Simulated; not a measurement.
Consider the redistribution: `[BH2][GaH][F]` + `O[SiH2]CBr` → `B[SiH2]CBr` + `[OH][GaH][F]`.

Program: an electronic-structure code. Geometries: PBE0-D4/def2-TZVP. ΔE: electronic, gas phase. CCSD(T)/CBS adds triple-zeta CCSD(T) − MP2 to the extrapolated MP2 energy (def2 sets, frozen cores). Functionals use def2-TZVPP. B3LYP here is the variant with VWN-RPA as its local correlation; programs differ in this. For Br, Ga outer-core shells are correlated without core-valence functions, which leaves a few kJ/mol of doubt a bond. Scalar relativity is left out up to krypton. Each species was taken in one conformer, which may not be the lowest.

`[BH2][GaH][F]`:

Cartesian coordinates in Å:
```
B -0.748 -0.834 0.187
Ga 0.673 0.609 -0.284
F 0.669 1.976 0.841
H -1.857 -0.788 -0.258
H -0.493 -1.748 0.915
H 1.757 0.785 -1.400
```

`O[SiH2]CBr`:

Z-matrix (Å, degrees):
```
Si
C 1 1.877
O 1 1.649 2 111.4
H 1 1.486 2 107.7 3 -122.1
H 1 1.479 2 108.5 3 117.2
Br 2 1.948 1 106.1 3 -177.9
H 2 1.089 1 113.4 3 -60.9
H 2 1.089 1 114.0 3 64.9
H 3 0.957 1 118.3 2 -84.9
```

`B[SiH2]CBr`:

```xyz
10

B    -1.011    0.214    1.630
Si   -0.404   -0.522   -0.141
C     1.060    0.410   -0.877
Br    1.581   -0.362   -2.586
H    -0.505    1.156    2.165
H    -1.930   -0.307    2.192
H    -0.018   -1.951    0.031
H    -1.539   -0.460   -1.105
H     0.826    1.457   -1.070
H     1.940    0.365   -0.238
```

`[OH][GaH][F]`:

Z-matrix (Å, degrees):
```
Ga
O 1 1.771
F 1 1.746 2 111.1
H 1 1.545 2 128.8 3 180.0
H 2 0.959 1 114.5 3 -180.0
```

```json
{"level": "PBE-D4", "ΔE (kcal/mol)": "8.4", "difference from CCSD(T)/CBS": "-2.0"}
{"level": "PBE0-D4", "ΔE (kcal/mol)": "9.5", "difference from CCSD(T)/CBS": "-0.9"}
{"level": "ωB97X-V", "ΔE (kcal/mol)": "9.9", "difference from CCSD(T)/CBS": "-0.5"}
{"level": "ωB97M-V", "ΔE (kcal/mol)": "11.4", "difference from CCSD(T)/CBS": "1.0"}
{"level": "B2PLYP", "ΔE (kcal/mol)": "10.1", "difference from CCSD(T)/CBS": "-0.3"}
{"level": "PBE", "ΔE (kcal/mol)": "8.5", "difference from CCSD(T)/CBS": "-1.9"}
{"level": "r2SCAN", "ΔE (kcal/mol)": "9.5", "difference from CCSD(T)/CBS": "-0.9"}
{"level": "B3LYP", "ΔE (kcal/mol)": "10.8", "difference from CCSD(T)/CBS": "0.4"}
{"level": "HF/def2-TZVPP", "ΔE (kcal/mol)": "12.1", "difference from CCSD(T)/CBS": "1.7"}
{"level": "SCS-MP2/def2-TZVPP", "ΔE (kcal/mol)": "9.5", "difference from CCSD(T)/CBS": "-0.9"}
{"level": "CCSD/def2-TZVPP", "ΔE (kcal/mol)": "9.7", "difference from CCSD(T)/CBS": "-0.7"}
{"level": "HF/def2-QZVPP", "ΔE (kcal/mol)": "12.0", "difference from CCSD(T)/CBS": "1.6"}
{"level": "MP2/def2-QZVPP", "ΔE (kcal/mol)": "10.0", "difference from CCSD(T)/CBS": "-0.4"}
{"level": "SCS-MP2/def2-QZVPP", "ΔE (kcal/mol)": "10.1", "difference from CCSD(T)/CBS": "-0.3"}
{"level": "MP2/CBS(def2)", "ΔE (kcal/mol)": "10.6", "difference from CCSD(T)/CBS": "0.2"}
{"level": "CCSD/CBS(def2)", "ΔE (kcal/mol)": "11.0", "difference from CCSD(T)/CBS": "0.6"}
{"level": "CCSD(T)/CBS", "ΔE (kcal/mol)": "10.4", "difference from CCSD(T)/CBS": "0"}
```

Largest T1 diagnostic among the species: 0.015.

In def2-TZVPP, CCSD(T) changes the Hartree–Fock value by −3.0 kcal/mol (the triples alone add −0.6 kcal/mol) and MP2 changes it by −2.8 kcal/mol. From PBE to PBE0 (25 % exact exchange), in def2-TZVPP and without D4, ΔE moves by +1.1 kcal/mol.

CCSD(T)/CBS has its own doubt, a few kJ/mol and more with outer-core shells, so smaller differences from it don't rank the levels.

Wall-clock times of runs on species here (5 to 10 atoms): PBE-D4/def2-TZVPP single point (4 runs), 1.4 to 2 s each; wB97X-V/def2-TZVPP single point (4 runs), 4.1 to 8 s each; B97M-V/def2-TZVPP single point (3 runs), 5.5 to 6.5 s each; MP2/def2-QZVPP single point (4 runs), 10 to 22 s each; PBE0-D4/def2-TZVP relaxation (4 runs), 11 to 28 s each; PBE0-D4/def2-TZVP vibrational analysis (3 runs), 44 to 96 s each. They ran on 2 to 4 threads of Arm Neoverse V2 or Intel Xeon 6975P-C (where recorded). Some hosts were shared, and the program was a development build.
